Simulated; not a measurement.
A set of 12 reactions (ligand exchange), with CCSD(T)/CBS values in kJ/mol:

| reaction | ΔE |
| --- | --- |
| `C[SiH](Cl)CN` + HI → `NC[SiH](Cl)I` + CH₄ | -87.3 |
| `CC(C)BCl` + HBr → `ClBBr` + `CCC` | -77.2 |
| `C#C[Si](F)(F)F` + `C=CS` → `C=CS[Si](F)(F)F` + `C#C` | -14.2 |
| `F[CH]([SiH3])[GaH2]` + `CCN` → `CC[NH][GaH2]` + `FC[SiH3]` | -74.3 |
| `N[SiH](O)F` + `N[SiH](O)Cl` → `O[Si@H](F)N[Si@H](O)Cl` + NH₃ | -14.5 |
| `[OH][SnH2][F]` + CH₃NH₂ → `C[NH][SnH2][OH]` + H–F | 59.4 |
| `F[Si](F)(Cl)[GeH3]` + `O[SiH](O)O` → `O[SiH](O)[O][GeH3]` + `F[SiH](F)Cl` | -27.5 |
| `CC[SiH2]I` + H–F → `CC[SiH2]F` + HI | -39.2 |
| `[OH][Ti]([F])([Cl])[SeH]` + H–F → `[OH][Ti]([F])([F])[SeH]` + HCl | -6.8 |
| `C=[N][AlH][CH2]C` + H₂S → `C=[N][AlH][SH]` + `CC` | -130.1 |
| `[SiH3][GeH2][GaH2]` + NH₃ → `[NH2][GaH2]` + `[SiH3][GeH3]` | -10.7 |
| `B[SiH2]OC[SiH3]` + `S[CH2][GeH3]` → `[SiH3]S[CH2][GeH3]` + `B[SiH2]OC` | -75.5 |

Isolated molecules relaxed with PBE0-D4/def2-TZVP; ΔE leaves out vibrations. CBS: MP2 limit from def2 TZ/QZ plus the TZ coupled-cluster correction, frozen cores. This one scheme is used for every species. DFT in def2-TZVPP. B3LYP here is the variant with VWN-RPA as its local correlation; programs differ in this. def2 core potentials past Kr. For Br, Ga, Ge, I, Se, Sn, Ti outer-core shells are correlated without core-valence functions, which leaves a few kJ/mol of doubt a bond. Scalar relativity is left out up to krypton. One conformer a species, not always the lowest.

(1) Give the mean, mean absolute and largest difference (level minus CCSD(T)/CBS, kJ/mol) for: B3LYP-D4, ωB97X-V, ωB97M-V, B2PLYP, r2SCAN, PBE0, B3LYP, HF/def2-TZVPP, SCS-MP2/def2-TZVPP, CCSD(T)/def2-TZVPP, HF/def2-QZVPP, SCS-MP2/def2-QZVPP, HF/CBS(def2), MP2/CBS(def2). (An estimate is asked.)

The largest T1 diagnostic in the set is 0.023, for `[OH][Ti]([F])([Cl])[SeH]` (customary mark 0.02).

CCSD(T)/CBS is a level of theory with its own doubt, and the functionals carry their triple-zeta basis error, so these figures describe this set and don't rank the functionals.

Results:

(1) Computed: 
| level | mean | mean absolute | largest |
| --- | --- | --- | --- |
| B3LYP-D4 | 0.0 | 4.2 | -11.7 |
| ωB97X-V | -0.7 | 5.6 | -19.9 |
| ωB97M-V | 0.4 | 5.0 | -15.3 |
| B2PLYP | -1.1 | 5.8 | -14.2 |
| r2SCAN | 0.0 | 5.4 | 16.0 |
| PBE0 | 2.7 | 5.5 | 13.6 |
| B3LYP | 0.4 | 8.0 | 20.6 |
| HF/def2-TZVPP | -4.5 | 12.8 | -27.6 |
| SCS-MP2/def2-TZVPP | -3.0 | 4.6 | -16.0 |
| CCSD(T)/def2-TZVPP | -0.9 | 3.8 | 8.6 |
| HF/def2-QZVPP | -4.6 | 13.5 | -29.6 |
| SCS-MP2/def2-QZVPP | -2.6 | 4.1 | -13.8 |
| HF/CBS(def2) | -4.6 | 13.6 | -29.8 |
| MP2/CBS(def2) | -1.4 | 5.2 | 11.7 |

Wall-clock times of runs on species here (2 to 14 atoms): PBE0-D4/def2-TZVPP single point (44 runs), 0.15 to 7.5 s each on 2 to 4 threads, plus one NVIDIA H100 GPU for 2 of the runs; B97M-V/def2-TZVPP single point (35 runs), 0.45 to 17 s each on 2 to 4 threads; CCSD(T)/def2-TZVPP single point (44 runs), 0.25 s to 14 min each on 2 to 4 threads, plus one NVIDIA H100 GPU for 9 of the runs; PBE0-D4/def2-TZVP vibrational analysis (35 runs), 1.2 s to 5.7 min each on 2 to 4 threads, plus one NVIDIA H100 GPU for 2 of the runs. They ran on various AMD EPYC, Arm Neoverse and Intel Xeon processors (where recorded). Some hosts and some GPUs were shared, and the program was a development build.
